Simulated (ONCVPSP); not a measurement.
# Plane-wave convergence, ONCV potential for U (Z = 92)

- Element: U (Z = 92)
- Generator: ONCVPSP 4.0.1
- Type: optimised norm-conserving Vanderbilt (ONCV)
- Functional: PBE
- Relativity: scalar-relativistic
- Frozen core: [Xe] 4f14 5d10
- Valence charge: 14
- Reference configuration: 5f3 6s2 6p6 6d1 7s1 (charge +1)
- Partial waves: 6s+7s: rc 2.35 bohr, ncon 4, nbas 9, qcut 5.8 1/bohr, 2 projectors; 6p: rc 2.35 bohr, ncon 4, nbas 7, qcut 4.7 1/bohr, 1 projector; 6d: rc 3.50 bohr, ncon 5, nbas 9, qcut 4.1 1/bohr, 2 projectors, debl 2.2 Ha; 5f: rc 1.55 bohr, ncon 5, nbas 9, qcut 12.4 1/bohr, 2 projectors, debl 3 Ha
- Local potential: polynomial inside 1.45 bohr (lpopt 4, dvloc0 -1 Ha)
- Core correction: Teter function, fcfact 4.5, rcfact 1.75

Q: For each optimised wave give the share of its norm inside rc, the residual kinetic energy above qcut (Ha) and the cutoffs (Ha) for errors of 10, 1, 0.1 and 0.01 mHa per electron.

A:

| wave | norm inside rc | residual KE | 10 mHa | 1 mHa | 0.1 mHa | 0.01 mHa |
| --- | --- | --- | --- | --- | --- | --- |
| 6s | 0.956 | 2.7e-07 | 8.3 | 11.0 | 13.0 | 14.6 |
| 7s | 0.094 | 4.7e-07 | 7.2 | 10.5 | 12.9 | 14.7 |
| 6p | 0.828 | 1.1e-04 | 3.9 | 8.7 | 12.0 | 25.9 |
| 6d | 0.727 | 1.2e-07 | 3.5 | 4.9 | 6.1 | 6.8 |
| d projector 2 | 0.219 | 3.4e-05 | 4.9 | 6.4 | 8.0 | 10.4 |
| 5f | 0.636 | 4.4e-08 | 41.9 | 51.5 | 59.5 | 66.0 |
| f projector 2 | 0.085 | 8.8e-07 | 42.0 | 53.2 | 62.3 | 69.7 |

The occupied waves need 51 Ha and 60 Ha for 1 and 0.1 mHa. Note: no bound ghost flagged; GHOST(+) flagged for s at 26.1 eV.

The ONCVPSP run behind this took 6.5 s on one thread (processor not recorded).
